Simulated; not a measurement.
Relaxation of C5H10Si (intended: SMILES C#C[Si](C)(C)C; all coordinates scaled by 0.85). Method: PBE0/def2-TZVP, restricted.

Input:
```yaml
crystal:
  periodic: [false, false, false]
  atoms:
    - { symbol: C, position_ang: [-1.029, -0.8669, -0.8524] }
    - { symbol: Si, position_ang: [-0.0165, 0.0072, 0.001] }
    - { symbol: C, position_ang: [0.0178, 1.4867, -0.5714] }
    - { symbol: C, position_ang: [-0.4892, 0.0366, 1.5154] }
    - { symbol: C, position_ang: [1.395, -0.6103, -0.0851] }
    - { symbol: C, position_ang: [2.3319, -1.0202, -0.1423] }
    - { symbol: H, position_ang: [-1.8914, -0.4892, -0.7995] }
    - { symbol: H, position_ang: [-1.0495, -1.7461, -0.5121] }
    - { symbol: H, position_ang: [-0.7481, -0.8842, -1.7524] }
    - { symbol: H, position_ang: [-0.8449, 1.8636, -0.5186] }
    - { symbol: H, position_ang: [0.2986, 1.4691, -1.4714] }
    - { symbol: H, position_ang: [0.6194, 2.0061, -0.0641] }
    - { symbol: H, position_ang: [0.1125, 0.5563, 2.0224] }
    - { symbol: H, position_ang: [-1.3517, 0.4141, 1.5675] }
    - { symbol: H, position_ang: [-0.5097, -0.8426, 1.8554] }
    - { symbol: H, position_ang: [3.1547, -1.3802, -0.1925] }
basis:
  gaussian: { orbitals: def2-TZVP }
hamiltonian:
  xc: pbe0
magnetization:
  spin_polarized: false
relax:
  f_tol: 0.004
  max_steps: 150
  escape_saddle: false
```

Output:

```
[...]
integrals: 0.22 GiB planned
1608 factors; their error is unknown
mean field: 1.88 GiB planned
mean field evaluation 1: about -13178.9235 eV, gradient 1.1e2 eV
mean field evaluation 2: about -13174.3493 eV, gradient 1.1e2 eV
mean field evaluation 4: about -13203.9118 eV, gradient 1.0e1 eV
mean field evaluation 8: about -13204.1166 eV, gradient 3.9e-1 eV
mean field evaluation 16: about -13204.1516 eV, gradient 2.5e-4 eV
mean field -13204.15161259 eV, -485.2436216672 hartree, gradient 3.2e-5 eV, S^2 0.000000; 0 other end points of the search recorded, 0 dependent functions left out
the calculation of the forces begins
reference -13204.15164510 eV, -485.2436228620 hartree; 27, 27 occupied and 225, 225 virtual orbitals, 1608 factors
relax step   1: F+E_penalty+E_count = -13204.15161259 eV  Δ(F+E_penalty+E_count) = +0.000e0 eV  max|allowed force component| = 2.039e1 eV/Å  Δτ_max = 0.0000 Å  (28 SCF iters, accepted)
these checks for a lower state are left out or cut short: starts, cluster_reference, orbital_swaps, neighbouring_geometries, increment
integrals: 0.21 GiB planned
1608 factors; their error is unknown
mean field: 1.87 GiB planned
mean field -13212.12627258 eV, -485.5366850165 hartree, gradient 2.0e-5 eV, S^2 0.000000; 0 other end points of the search recorded, 0 dependent functions left out
the calculation of the forces begins
reference -13212.12630675 eV, -485.5366862722 hartree; 27, 27 occupied and 225, 225 virtual orbitals, 1608 factors
relax step   2: F+E_penalty+E_count = -13212.12627258 eV  Δ(F+E_penalty+E_count) = -7.975e0 eV  max|allowed force component| = 6.004e0 eV/Å  Δτ_max = 0.1949 Å  (37 SCF iters, accepted)
these checks for a lower state are left out or cut short: starts, cluster_reference, orbital_swaps, neighbouring_geometries, increment
integrals: 0.21 GiB planned
1608 factors; their error is unknown
mean field: 1.83 GiB planned
mean field evaluation 32: about -13216.2053 eV, gradient 8.2e-6 eV
mean field -13216.20525809 eV, -485.6865849692 hartree, gradient 8.4e-6 eV, S^2 0.000000; 0 other end points of the search recorded, 0 dependent functions left out
the calculation of the forces begins
reference -13216.20529392 eV, -485.6865862859 hartree; 27, 27 occupied and 225, 225 virtual orbitals, 1608 factors
relax step   3: F+E_penalty+E_count = -13216.20525809 eV  Δ(F+E_penalty+E_count) = -4.079e0 eV  max|allowed force component| = 2.229e0 eV/Å  Δτ_max = 0.1950 Å  (31 SCF iters, accepted)
these checks for a lower state are left out or cut short: starts, cluster_reference, orbital_swaps, neighbouring_geometries, increment
integrals: 0.21 GiB planned
1608 factors; their error is unknown
mean field: 1.78 GiB planned
mean field -13217.42232253 eV, -485.7313112624 hartree, gradient 2.4e-5 eV, S^2 0.000000; 0 other end points of the search recorded, 0 dependent functions left out
the calculation of the forces begins
reference -13217.42235948 eV, -485.7313126202 hartree; 27, 27 occupied and 225, 225 virtual orbitals, 1608 factors
relax step   4: F+E_penalty+E_count = -13217.42232253 eV  Δ(F+E_penalty+E_count) = -1.217e0 eV  max|allowed force component| = 7.988e-1 eV/Å  Δτ_max = 0.2000 Å  (30 SCF iters, accepted)
these checks for a lower state are left out or cut short: starts, cluster_reference, orbital_swaps, neighbouring_geometries, increment
integrals: 0.21 GiB planned
1608 factors; their error is unknown
mean field: 1.75 GiB planned
mean field -13217.47926152 eV, -485.7334037315 hartree, gradient 8.0e-6 eV, S^2 0.000000; 0 other end points of the search recorded, 0 dependent functions left out
the calculation of the forces begins
reference -13217.47929907 eV, -485.7334051117 hartree; 27, 27 occupied and 225, 225 virtual orbitals, 1608 factors
relax step   5: F+E_penalty+E_count = -13217.47926152 eV  Δ(F+E_penalty+E_count) = -5.694e-2 eV  max|allowed force component| = 6.542e-1 eV/Å  Δτ_max = 0.0911 Å  (32 SCF iters, accepted)
these checks for a lower state are left out or cut short: starts, cluster_reference, orbital_swaps, neighbouring_geometries, increment
integrals: 0.21 GiB planned
1608 factors; their error is unknown
mean field: 1.76 GiB planned
mean field -13217.52424939 eV, -485.7350570052 hartree, gradient 2.0e-5 eV, S^2 0.000000; 0 other end points of the search recorded, 0 dependent functions left out
the calculation of the forces begins
reference -13217.52428678 eV, -485.7350583794 hartree; 27, 27 occupied and 225, 225 virtual orbitals, 1608 factors
relax step   6: F+E_penalty+E_count = -13217.52424939 eV  Δ(F+E_penalty+E_count) = -4.499e-2 eV  max|allowed force component| = 8.136e-2 eV/Å  Δτ_max = 0.0387 Å  (31 SCF iters, accepted)
these checks for a lower state are left out or cut short: starts, cluster_reference, orbital_swaps, neighbouring_geometries, increment
integrals: 0.21 GiB planned
1608 factors; their error is unknown
mean field: 1.77 GiB planned
mean field -13217.52439729 eV, -485.7350624406 hartree, gradient 1.6e-5 eV, S^2 0.000000; 0 other end points of the search recorded, 0 dependent functions left out
the calculation of the forces begins
reference -13217.52443468 eV, -485.7350638147 hartree; 27, 27 occupied and 225, 225 virtual orbitals, 1608 factors
relax step   7: F+E_penalty+E_count = -13217.52439729 eV  Δ(F+E_penalty+E_count) = -1.479e-4 eV  max|allowed force component| = 9.806e-3 eV/Å  Δτ_max = 0.0023 Å  (32 SCF iters, accepted)
these checks for a lower state are left out or cut short: starts, cluster_reference, orbital_swaps, neighbouring_geometries, increment
integrals: 0.21 GiB planned
1608 factors; their error is unknown
mean field: 1.76 GiB planned
mean field evaluation 64: about -13217.5241 eV, gradient 4.5e-1 eV
mean field -13217.52440919 eV, -485.7350628780 hartree, gradient 1.6e-5 eV, S^2 0.000000; 0 other end points of the search recorded, 0 dependent functions left out
the calculation of the forces begins
reference -13217.52444659 eV, -485.7350642522 hartree; 27, 27 occupied and 225, 225 virtual orbitals, 1608 factors
relax step   8: F+E_penalty+E_count = -13217.52440919 eV  Δ(F+E_penalty+E_count) = -1.190e-5 eV  max|allowed force component| = 3.178e-3 eV/Å  Δτ_max = 0.0029 Å  (32 SCF iters, accepted)
integrals: 0.21 GiB planned
1608 factors; their error is unknown
mean field: 1.76 GiB planned
mean field -13217.52440919 eV, -485.7350628780 hartree, gradient 1.6e-5 eV, S^2 0.000000; 1 other end points of the search recorded, 0 dependent functions left out
the calculation of the forces begins
reference -13217.52444659 eV, -485.7350642522 hartree; 27, 27 occupied and 225, 225 virtual orbitals, 1608 factors
Total energy: -13217.52444659 eV, -485.7350642522 hartree
Atom 0 at    -1.213463    -1.034363    -1.013583 Å, force    -0.001812    -0.000118    -0.000520 eV/Å
Atom 1 at    -0.053484     0.023379     0.003248 Å, force     0.003178    -0.001407    -0.000217 eV/Å
Atom 2 at     0.030577     1.762608    -0.679621 Å, force    -0.001077     0.001507    -0.000327 eV/Å
Atom 3 at    -0.571970     0.039445     1.800248 Å, force    -0.001409     0.000491     0.001123 eV/Å
Atom 4 at     1.631690    -0.713845    -0.099571 Å, force    -0.001407     0.000608     0.000084 eV/Å
Atom 5 at     2.736221    -1.197028    -0.166950 Å, force     0.000663    -0.000279    -0.000019 eV/Å
Atom 6 at    -2.230203    -0.632670    -0.981503 Å, force     0.000342    -0.000189    -0.000046 eV/Å
Atom 7 at    -1.241906    -2.058963    -0.635439 Å, force     0.000197     0.000256     0.000121 eV/Å
Atom 8 at    -0.896164    -1.070199    -2.058400 Å, force     0.000167     0.000162     0.000257 eV/Å
Atom 9 at    -0.951850     2.241428    -0.638227 Å, force     0.000374    -0.000112    -0.000042 eV/Å
Atom 10 at     0.362053     1.758853    -1.720636 Å, force    -0.000028    -0.000278     0.000201 eV/Å
Atom 11 at     0.730351     2.374950    -0.106072 Å, force    -0.000066    -0.000333     0.000054 eV/Å
Atom 12 at     0.120881     0.631982     2.402296 Å, force     0.000026    -0.000062    -0.000340 eV/Å
Atom 13 at    -1.570978     0.470846     1.909888 Å, force     0.000355    -0.000163     0.000026 eV/Å
Atom 14 at    -0.593155    -0.972842     2.210649 Å, force     0.000096     0.000092    -0.000324 eV/Å
Atom 15 at     3.711299    -1.623579    -0.226427 Å, force     0.000401    -0.000176    -0.000031 eV/Å
Dipole moment:    -0.086768     0.037962     0.005298 e Å
```

Vibrations at the relaxed geometry, end of the output:

```
Atom 9 at    -0.951850     2.241428    -0.638227 Å, force     0.000372    -0.000111    -0.000042 eV/Å
Atom 10 at     0.362053     1.758853    -1.720636 Å, force    -0.000027    -0.000278     0.000200 eV/Å
Atom 11 at     0.730351     2.374950    -0.106072 Å, force    -0.000065    -0.000332     0.000055 eV/Å
Atom 12 at     0.120881     0.631981     2.402296 Å, force     0.000026    -0.000062    -0.000340 eV/Å
Atom 13 at    -1.570978     0.470846     1.909888 Å, force     0.000354    -0.000163     0.000026 eV/Å
Atom 14 at    -0.593155    -0.972842     2.210649 Å, force     0.000096     0.000091    -0.000324 eV/Å
Atom 15 at     3.711299    -1.623579    -0.226427 Å, force     0.000400    -0.000176    -0.000031 eV/Å
Dipole moment:    -0.086768     0.037963     0.005298 e Å
Vibrations: 121.58 121.61 147.35 165.16 165.41 203.44 203.50 222.00 355.33 355.36 556.41 659.02 679.80 702.83 702.85 720.32 720.37 772.23 772.28 862.40 862.44 875.28 1272.98 1273.08 1281.97 1438.78 1444.64 1444.67 1452.44 1452.52 1463.03 2153.84 3047.77 3047.78 3048.56 3129.58 3129.59 3131.51 3137.52 3138.28 3138.29 3464.57 cm⁻¹, zero-point energy 3.535928 eV
```

Outcome: the intended bonds are there; minimum. Bonds are judged by distance (1.2 times the sum of covalent radii, 1.32 for bridging hydrogen, 1.5 where pieces are held stiffly; atoms across a flat four-ring of two O, N, S or halogen bridges, and doubly bridged s-block atoms, are not joined).
